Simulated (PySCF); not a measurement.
Finite-field polarisability of F⁻ (fluorine, charge -1)

[Ne], closed-shell 1S. Computed with PySCF 2.14 in aug-cc-pVDZ (4s3p2d, 23 functions), with the non-relativistic Hamiltonian (point nucleus). Frozen: 1s2. Energy changes in a uniform field (μhartree):

```json
{"axis": "x", "F (au)": "0.006", "HF": "-101.155", "MP2": "-121.827", "CCSD": "-117.361", "CCSD(T)": "-120.612"}
{"axis": "x", "F (au)": "0.012", "HF": "-404.928", "MP2": "-487.716", "CCSD": "-469.845", "CCSD(T)": "-482.863"}
```

**Question.** Derive α along x at CCSD(T) from the two fields.

**Answer.** With ΔE = −αF²/2 − γF⁴/24, α = −(16 ΔE(F) − ΔE(2F))/(6F²) = 6.699 bohr³.

**Question.** And the mean polarisability at each level?

**Answer.** HF 5.618, MP2 6.766, CCSD 6.518, CCSD(T) 6.699 bohr³.

The polarisability of an anion needs two sets of diffuse s and p functions; this basis lacks them, so these values show the method and not the converged property.

A double-zeta set is small for polarisabilities.
